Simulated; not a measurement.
Reactions of CH$_{3}$ClOZn (`C[O][Zn][Cl]`).

Gas-phase electronic energies from the program, PBE0-D4/def2-TZVP geometries. CCSD(T)/CBS adds triple-zeta CCSD(T) − MP2 to the extrapolated MP2 energy (def2 sets, frozen cores). This one scheme is used for every species. def2 core potentials past Kr. For Br, Ga, I outer-core shells are correlated without core-valence functions, which leaves a few kJ/mol of doubt a bond. Scalar relativity is left out up to krypton. One conformer a species, not always the lowest.

**Question.** Order these by ΔE at CCSD(T)/CBS, lowest first. (An estimate is asked.)
A. `C[O][Zn][Cl]` + `N[Si](F)(Cl)Br` → `[Cl][Zn][Br]` + `CO[Si](N)(F)Cl`
B. `C[O][Zn][Cl]` + `[SiH3][CH2][GaH2]` → `[SiH3][Zn][Cl]` + `CO[CH2][GaH2]`
C. `C[O][Zn][Cl]` + `C[SiH](Cl)I` → `C[O][ZnH]` + `ClC[SiH](Cl)I`
D. `C[O][Zn][Cl]` + `[OH][AlH][CH2]O[SiH3]` → `C[O][Zn][OH]` + `[SiH3]O[CH2][AlH][Cl]`
E. `C[O][Zn][Cl]` + `C[O][Al]([F])[O]C` → `C[O][Zn][F]` + `C[O][Al]([Cl])[O]C`
F. `C[O][Zn][Cl]` + `[SiH3]OBCl` → `C[O][Zn][O][SiH3]` + `ClBCl`

**Answer.** A (-1.53 eV), D (+0.65 eV), E (+0.81 eV), B (+1.03 eV), F (+1.34 eV), C (+2.16 eV).

Largest T1 diagnostic: 0.017, for `C[O][Zn][F]`.

Wall-clock times of runs on species here: PBE0-D4/def2-TZVP vibrational analysis (15 runs), 13 s to 3.2 min each. They ran on 2 to 4 threads of various AMD EPYC and Arm Neoverse processors (where recorded), plus one NVIDIA H100 GPU for one of the runs. Some shared hosts and GPUs; development build.
